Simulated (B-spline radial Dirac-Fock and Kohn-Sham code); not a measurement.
Form factor and incoherent scattering function of Rn²⁺

System: Rn²⁺ in the configuration 1s2 2s2 2p6 3s2 3p6 3d10 4s2 4p6 4d10 4f14 5s2 5p6 5d10 6s2 6p4, inside a Watson sphere of charge -2 and radius 2.2 Å (a model of the Madelung potential; inside it an electron's potential energy is raised by 13.1 eV).

Input file task.json (cfg lists n, l and occupation; rrms is the nuclear radius in fm):

```json
{"items": [{
  "Z": 86,
  "q": 2,
  "cfg": [[1, 0, 2], [2, 0, 2], [2, 1, 6], [3, 0, 2], [3, 1, 6], [3, 2, 10], [4, 0, 2], [4, 1, 6], [4, 2, 10], [4, 3, 14], [5, 0, 2], [5, 1, 6], [5, 2, 10], [6, 0, 2], [6, 1, 4]],
  "A": 222,
  "rrms": 5.6915,
  "watson": [-2, 2.2],
  "do": ["scatter"],
  "s": [0.0, 0.04, 0.05, 0.06, 0.08, 0.1, 0.13, 0.16, 0.21, 0.27, 0.34, 0.44, 0.56, 0.71, 0.91, 1.17, 1.49, 1.91, 2.44, 3.12, 3.99, 5.11, 6.53],
  "pz": [0, 0.1, 0.2, 0.3, 0.4, 0.5, 0.6, 0.8, 1.0, 1.2, 1.4, 1.6, 1.8, 2.0, 2.5, 3.0, 4.0, 5.0, 7.0, 10.0, 15.0, 20.0, 30.0, 40.0, 60.0, 100.0],
  "hv_scatter": [5000, 8047.8, 10000, 17479.3, 50000, 100000, 500000, 1000000]
}]}
```

Command: `python xray_run.py task.json out`

Model: configuration-average Dirac-Fock orbitals. Program: a radial B-spline solver. f₀ is the Fourier transform of the spherical electron density, S the Waller-Hartree incoherent function, and s = sin θ/λ.

```
s (Å⁻¹)      f₀       S
      0  84.000   0.000
   0.04  83.344   0.697
   0.05  82.985   1.066
   0.06  82.556   1.496
   0.08  81.506   2.502
    0.1  80.242   3.637
   0.13  78.049   5.449
   0.16  75.644   7.276
   0.21  71.497  10.204
   0.27  66.707  13.417
   0.34  61.611  16.724
   0.44  55.184  20.956
   0.56  48.584  25.705
   0.71  41.870  31.128
   0.91  34.977  37.194
   1.17  28.111  43.096
   1.49  21.843  48.758
   1.91  16.846  54.957
   2.44  13.657  61.231
   3.12  10.794  66.744
   3.99   7.712  71.105
   5.11   5.507  74.701
   6.53   4.361  77.607
```

f₀ starts at the number of electrons, 84, and has fallen to half at s ≈ 0.71 Å⁻¹. The sum of ⟨r²⟩ over the electrons is 56.59 bohr².

Values without a named source are computed, but for edge energies of neutral atoms, which are taken from tables.
